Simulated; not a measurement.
Pa LVI, configuration [Kr] (the NIST ground configuration). Method: Dirac Kohn-Sham, PBE, spin-unpolarised, spherical densities, point nucleus; computed with a radial shooting solver on a logarithmic mesh with Libxc functionals. Some entries of the table are withheld. Estimate them.

| orbital | occ. | eigenvalue (hartree) | <r> (bohr) | r(max) (bohr) |
|---|---|---|---|---|
| 1s1/2 | 2 | -4257.464 | 0.01386 | 0.008271 |
| 2s1/2 | 2 | -882.8524 | 0.05738 | 0.04931 |
| 2p1/2 | 2 | -855.0898 | 0.04655 | 0.03531 |
| 2p3/2 | 4 | -721.5494 | 0.05661 | 0.04410 |
| 3s1/2 | 2 | -301.2033 | 0.1475 | 0.1382 |
| 3p1/2 | 2 | -289.0219 | 0.1385 | 0.1280 |
| 3p3/2 | 4 | -257.2780 | 0.1556 | 0.1450 |
| 3d3/2 | 4 | -238.6317 | 0.1340 | 0.1113 |
| 3d5/2 | 6 | -232.0749 | 0.1390 | 0.1158 |
| 4s1/2 | 2 | -143.0942 | 0.2956 | 0.2928 |
| 4p1/2 | 2 | -137.6992 | 0.2906 | (1) |
| 4p3/2 | 4 | -127.0470 | 0.3154 | (2) |
| 4d3/2 | 0 | (3) | 0.3014 | 0.2956 |
| 4d5/2 | 0 | (4) | 0.3081 | 0.3027 |
| 5s1/2 | 0 | -83.26655 | 0.5009 | 0.5191 |

Answer. 
(1) 4p1/2 r(max) (bohr): 0.2870
(2) 4p3/2 r(max) (bohr): 0.3136
(3) 4d3/2 eigenvalue (hartree): -118.9395
(4) 4d5/2 eigenvalue (hartree): -116.7256

Run time: the run behind this took 0.14 s on one thread (processor not recorded).
